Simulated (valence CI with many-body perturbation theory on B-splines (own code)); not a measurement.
Level structure of Th⁴⁰⁺

Calculated by relativistic CI+MBPT: four valence electrons over a frozen Dirac-Fock core [Kr] 4d10, a basis of 7 s, 7 p, 7 d, 7 f, 4 g, 2 h functions for each j, with the one-electron correlation potential Σ1 (screened to all orders), the two-electron term Σ2, the three-electron term Σ3, Breit, model QED; selected single and double excitations, second order for the rest, scaled by the run's own slope (own B-spline code, finite nucleus).

The last digits are not significant, and no measured levels were compared; by estimate large intervals hold to a few tenths of a per cent, small ones and those within an open d or f shell to about a per cent. Excitations out of the core, of the other parity, are not computed and may begin above about 236 eV (a cautious bound); beyond it only levels of the ground parity were kept, without lifetimes.

Levels 91 to 122 of 122, with energies above the lowest level, (4f5/2^4) J=4. "Leading %" is the weight of the configuration and term that name the level; weights of strongly mixed levels are sums over their largest components and can fall short. In the jj column 3d3/2^4 stands for four electrons in 3d with j = 3/2.

```tsv
No.	Configuration	Term	J	E (eV)	Leading %	Second component	g	Leading jj
91	4f4	1F	3	54.65	56	29 % 4f4 3D	1.082	4f5/2 4f7/2^3 (88 %)
92	4f4	3F	2	54.96	44	36 % 4f4 3P	1.067	4f5/2 4f7/2^3 (62 %)
93	4f4	1H	5	56.45	38	26 % 4f4 3G	1.034	4f5/2 4f7/2^3 (58 %)
94	4f4	3P	2	57.65	41	25 % 4f4 3F	1.149	4f5/2^2 4f7/2^2 (48 %)
95	4f4	3P	0	58.11	58	42 % 4f4 1S		4f5/2 4f7/2^3 (71 %)
96	4f4	1G	4	59.47	53	23 % 4f4 3H	1.007	4f5/2^2 4f7/2^2 (37 %)
97	4f4	3F	3	61.21	73	15 % 4f4 3D	1.087	4f5/2 4f7/2^3 (98 %)
98	4f4	1I	6	61.44	70	18 % 4f4 3H	1.022	4f5/2 4f7/2^3 (63 %)
99	4f4	3H	5	63.92	62	36 % 4f4 1H	1.019	4f5/2 4f7/2^3 (95 %)
100	4f4	3H	6	63.95	59	20 % 4f4 1I	1.107	4f7/2^4 (52 %)
101	4f4	3F	4	63.95	45	25 % 4f4 1G	1.113	4f7/2^4 (76 %)
102	4f4	3P	1	64.44	90	9 % 4f4 3D	1.407	4f5/2 4f7/2^3 (95 %)
103	4f4	1D	2	64.72	41	27 % 4f4 3P	1.108	4f7/2^4 (64 %)
104	4f4	1G	4	68.14	58	19 % 4f4 3G	1.006	4f5/2 4f7/2^3 (49 %)
105	4f4	3P	0	68.72	50	47 % 4f4 1S		4f5/2^2 4f7/2^2 (48 %)
106	4f4	1D	2	76.87	80	10 % 4f4 3D	1.004	4f5/2 4f7/2^3 (38 %)
107	4f4	1S	0	87.76	79	20 % 4f4 3P		4f7/2^4 (49 %)
108	4f3 5p	5K	5	406.37	45	38 % 4f3 5p 3I	0.785	4f5/2^3 5p1/2 (96 %)
109	4f3 5p	3H	4	408.34	43	27 % 4f3 5p 5I	0.808	4f5/2^3 5p1/2 (95 %)
110	4f3 5p	3F	2	413.65	40	27 % 4f3 5p 5G	0.738	4f5/2^3 5p1/2 (95 %)
111	4f3 5p	3D	1	414.47	41	17 % 4f3 5p 5F	0.802	4f5/2^3 5p1/2 (95 %)
112	4f3 5p	3G	3	417.58	35	33 % 4f3 5p 5H	0.762	4f5/2^3 5p1/2 (92 %)
113	4f3 5p	5K	6	417.91	51	17 % 4f3 5p 3I	0.946	4f5/2^2 4f7/2 5p1/2 (98 %)
114	4f3 5p	5I	5	418.69	32	28 % 4f3 5p 3H	0.991	4f5/2^2 4f7/2 5p1/2 (98 %)
115	4f3 5p	3F	2	418.71	37	20 % 4f3 5p 5G	0.800	4f5/2^3 5p1/2 (90 %)
116	4f3 5p	3I	5	421.96	21	16 % 4f3 5p 5K	0.971	4f5/2^2 4f7/2 5p1/2 (95 %)
117	4f3 5p	3H	4	422.33	26	17 % 4f3 5p 3F	1.011	4f5/2^2 4f7/2 5p1/2 (95 %)
118	4f3 5p	3L	7	423.40	31	20 % 4f3 5p 5K	0.997	4f5/2^2 4f7/2 5p1/2 (86 %)
119	4f3 5p	5G	3	423.80	36	13 % 4f3 5p 5H	0.906	4f5/2^2 4f7/2 5p1/2 (98 %)
120	4f3 5p	5G	2	423.98	25	15 % 4f3 5p 5F	0.993	4f5/2^2 4f7/2 5p1/2 (97 %)
121	4f3 5p	5P	1	424.32	36	14 % 4f3 5p 3P	1.518	4f5/2^2 4f7/2 5p1/2 (97 %)
122	4f3 5p	5H	6	424.47	22	21 % 4f3 5p 3I	1.056	4f5/2^2 4f7/2 5p1/2 (82 %)
```

The run behind this took 3 min (wall time) on one thread of Intel Xeon at 2.3 GHz. The host was shared with other jobs.
